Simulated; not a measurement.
Diborane mono Et (C2H10B2), 14 atoms. Hardware: 4 threads of Arm Neoverse V2 on a shared host.

Correlated methods freeze 4 core orbitals.

Q: How many basis functions does each of these runs have, and roughly what does it cost? PBE-D4/def2-TZVPD, charge -1 doublet at the geometry of the charge 0 singlet, energy, from earlier orbitals; CCSD(T)/def2-TZVPP, charge 0 singlet, energy, from earlier orbitals; PBE0-D4/def2-SVP, charge 1 doublet at the geometry of the charge 0 singlet, energy with a search over starts; PBE-D4/def2-TZVP, charge 0 triplet at the geometry of the charge 0 singlet, energy, from earlier orbitals; PBE-D4/def2-TZVPD, charge 0 singlet, energy, from earlier orbitals; MP2/def2-TZVP, charge 0 singlet, energy, from earlier orbitals; HSE06-D4/def2-TZVP, charge 0 singlet, energy, from earlier orbitals; PBE-D4/def2-SVP, charge 0 singlet, energy, from earlier orbitals; PBE0-D4/def2-SVP, charge 0 singlet, energy with a search over starts; PBE-QIDH/def2-TZVP, charge 0 singlet, energy, from earlier orbitals; PBE0-D4/def2-TZVP, charge 1 doublet at the geometry of the charge 0 singlet, energy, from earlier orbitals; PBE-D4/def2-TZVP, charge 1 doublet at the geometry of the charge 0 singlet, energy, from earlier orbitals.

A: Other jobs shared the machine, so times can vary by a factor of up to 3. A dash marks memory too small to be measured apart from the calling script's.

| run | functions | fitting or Cholesky vectors | wall time | peak host memory (GiB) |
| --- | --- | --- | --- | --- |
| PBE-D4/def2-SVP, charge 0 singlet, energy, from earlier orbitals | 106 | 1204 | 0.75 s | – |
| MP2/def2-TZVP, charge 0 singlet, energy, from earlier orbitals | 184 | 1277 | 1.2 s | – |
| HSE06-D4/def2-TZVP, charge 0 singlet, energy, from earlier orbitals | 184 | 1138 | 1.6 s | – |
| PBE0-D4/def2-SVP, charge 0 singlet, energy with a search over starts | 106 | 1204 | 1.7 s | – |
| PBE-D4/def2-TZVPD, charge 0 singlet, energy, from earlier orbitals | 238 | 1188 | 2.3 s | – |
| PBE-QIDH/def2-TZVP, charge 0 singlet, energy, from earlier orbitals | 184 | 1277 | 2.5 s | – |
| PBE-D4/def2-TZVP, charge 0 triplet at the geometry of the charge 0 singlet, energy, from earlier orbitals | 184 | 1138 | 2.7 s | – |
| PBE0-D4/def2-SVP, charge 1 doublet at the geometry of the charge 0 singlet, energy with a search over starts | 106 | 1204 | 2.8 s | – |
| PBE-D4/def2-TZVP, charge 1 doublet at the geometry of the charge 0 singlet, energy, from earlier orbitals | 184 | 1138 | 2.9 s | – |
| PBE0-D4/def2-TZVP, charge 1 doublet at the geometry of the charge 0 singlet, energy, from earlier orbitals | 184 | 1138 | 3.3 s | – |
| PBE-D4/def2-TZVPD, charge -1 doublet at the geometry of the charge 0 singlet, energy, from earlier orbitals | 238 | 1699 | 32 s | 0.82 |
| CCSD(T)/def2-TZVPP, charge 0 singlet, energy, from earlier orbitals | 264 | 1505 | 6.7 min | 2.6 |
